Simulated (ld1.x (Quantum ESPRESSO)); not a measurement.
## Building the ultrasoft potential for lutetium (Lu) (LDA (PZ), scalar-relativistic).

ld1.x (Quantum ESPRESSO) 7.5 input, shortened:

```
&input
   title='Lu', zed=71., rel=1, dft='PZ', iswitch=3,
   config='[Xe] 4f14 5d1 6s2 6p0'
 /
 &inputp
   pseudotype=3, tm=.true., lloc=-1, rcloc=0.80,
   nlcc=.true., new_core_ps=.true.,
   which_augfun='PSQ', rmatch_augfun=0.80
 /
8
5S  1  0   2.00   0.00  2.00  2.30  0.0
6S  2  0   2.00   0.00  2.00  2.30  0.0
5P  2  1   6.00   0.00  1.85  1.90  0.0
6P  3  1   0.00   0.00  1.85  1.90  0.0
5D  3  2   1.00   0.00  1.45  1.80  0.0
5D  3  2   0.00   1.05  1.45  1.80  0.0
4F  4  3  14.00   0.00  0.75  0.80  0.0
4F  4  3   0.00   0.25  0.75  0.80  0.0
 &test
   configts(1)='4f14 5s2 5p6 5d1 6s2 6p0'
 /
```

All-electron outer shells of the reference configuration (LDA (PZ), scalar-relativistic, ld1.x):

```
shell  level (eV)  outermost node (bohr)  outermost maximum (bohr)
   4p     -357.47                   0.25                      0.47
   4d     -191.71                   0.23                      0.48
   5s      -61.19                   0.57                      1.04
   5p      -31.78                   0.61                      1.19
   4f       -9.81                      –                      0.47
   6s       -4.81                   1.41                      3.00
   5d       -1.92                   0.68                      1.84
   6p       -1.40                   1.73                      4.32
```

Question: Does the generator finish with these settings?

Answer: No. ld1.x (Quantum ESPRESSO) 7.5 stopped with "find_q: problem finding q": no Bessel wave vectors were found that match the logarithmic derivative at the chosen radius.

The calculation behind this lasted 0.18 s of wall time on one thread (processor not recorded).
